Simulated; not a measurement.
Cu(acac)(C2Me2) (C₉H₁₃CuO₂). Total charge 0; singlet. Geometry PBE-D4/def2-SVP.

```xyz
25

Cu    0.299   -0.119    0.762
O    -0.907    1.243    0.066
C    -1.258    1.255   -1.165
C    -2.197    2.377   -1.574
C    -0.847    0.335   -2.161
C     0.025   -0.767   -1.982
C     0.332   -1.636   -3.189
O     0.587   -1.116   -0.886
H    -1.694    3.066   -2.285
H    -3.096    1.981   -2.087
H    -2.503    2.948   -0.679
H    -1.245    0.492   -3.175
H    -0.587   -2.142   -3.551
H     1.080   -2.402   -2.914
H     0.720   -1.028   -4.032
C     1.286   -0.895    2.270
C     2.148   -2.087    2.256
C     0.650    0.125    2.677
C     0.127    1.183    3.555
H     2.948   -1.993    1.494
H     2.623   -2.252    3.246
H     1.565   -2.994    1.994
H     0.446    1.028    4.607
H    -0.981    1.215    3.524
H     0.482    2.182    3.226
```

**Question.** Estimate the orbital energies around the gap (eV) with LDA (SPW92)/def2-TZVP, PBE-D4/def2-SVP, PBE-D4/def2-TZVP, revPBE-D4/def2-TZVP, PBE0-D4/def2-SVP.

**Answer.** 
```csv
orbital,LDA (SPW92)/def2-TZVP,PBE-D4/def2-SVP,PBE-D4/def2-TZVP,revPBE-D4/def2-TZVP,PBE0-D4/def2-SVP
HOMO−5,-6.21,-5.79,-5.94,-5.85,-7.82
HOMO−4,-6.11,-5.70,-5.85,-5.75,-7.71
HOMO−3,-5.77,-5.42,-5.56,-5.47,-7.14
HOMO−2,-5.75,-5.39,-5.50,-5.41,-6.96
HOMO−1,-5.25,-4.88,-5.03,-4.95,-6.27
HOMO,-5.14,-4.77,-4.92,-4.84,-5.95
LUMO,-1.89,-1.44,-1.65,-1.56,-0.51
LUMO+1,-1.13,-0.81,-0.93,-0.85,0.14
LUMO+2,-0.39,-0.05,-0.27,-0.22,0.73
LUMO+3,-0.35,0.01,-0.16,-0.08,0.96
LUMO+4,0.44,0.97,0.69,0.79,2.08
LUMO+5,0.64,1.44,0.77,0.83,2.32
```

Run times: 5 timed runs behind this (inputs of 25 atoms) needed 2.3 to 6.5 s of wall time each (median 4.2 s), on 4 threads of AMD EPYC 9R45. Of these: PBE-D4/def2-SVP single point, 2.3 s; PBE0-D4/def2-SVP single point, 4.2 s; revPBE-D4/def2-TZVP single point, 4.6 s; PBE-D4/def2-TZVP single point, 6.5 s. Launch command: `dft run in.yaml --threads 4 --pin off --events-out ev --progress --plain --max-ram 6963MiB`. Each time covers all that its run computed. The hosts were shared, and the program was a development build.
